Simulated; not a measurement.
Reactions of `O[SiH2]C(F)Br`.

Program: an electronic-structure code. Geometries: PBE0-D4/def2-TZVP. ΔE: electronic, gas phase. CBS: MP2 limit from def2 TZ/QZ plus the TZ coupled-cluster correction, frozen cores. This one scheme is used for every species. No spin–orbit coupling; open shells (•) take unrestricted orbitals. For Br outer-core shells are correlated without core-valence functions, which leaves a few kJ/mol of doubt a bond. Scalar relativity is left out up to krypton. Each species was taken in one conformer, which may not be the lowest.

(1) Order these by ΔE at CCSD(T)/CBS, lowest first. (Estimate.)
A. `O[SiH2]C(F)Br` + HCl → `O[SiH2]C(F)Cl` + HBr
B. `O[SiH2]C(F)Br` + `O=CO[SiH2]F` → `O=CO[SiH2][SiH2]O` + `FC(F)Br`
C. `O[SiH2]C(F)Br` → `F[CH]Br`• + `O[SiH2]`•
D. `O[SiH2]C(F)Br` + H₂ → `O[SiH2]CBr` + H–F
E. `O[SiH2]C(F)Br` + `C[SiH](O)F` → `O[SiH2]C[SiH](O)F` + `FCBr`

Largest T1 diagnostic: 0.015, for `O=CO[SiH2][SiH2]O`.

Results:

(1) D (-128.9 kJ/mol), E (-37.4 kJ/mol), A (+3.1 kJ/mol), B (+186.6 kJ/mol), C (+372.3 kJ/mol).

Wall-clock times of runs on species here: PBE0-D4/def2-TZVP vibrational analysis (11 runs), 0.15 s to 1.8 min each. They ran on 2 to 4 threads of various AMD EPYC, Arm Neoverse and Intel Xeon processors (where recorded). Some shared hosts; development build.
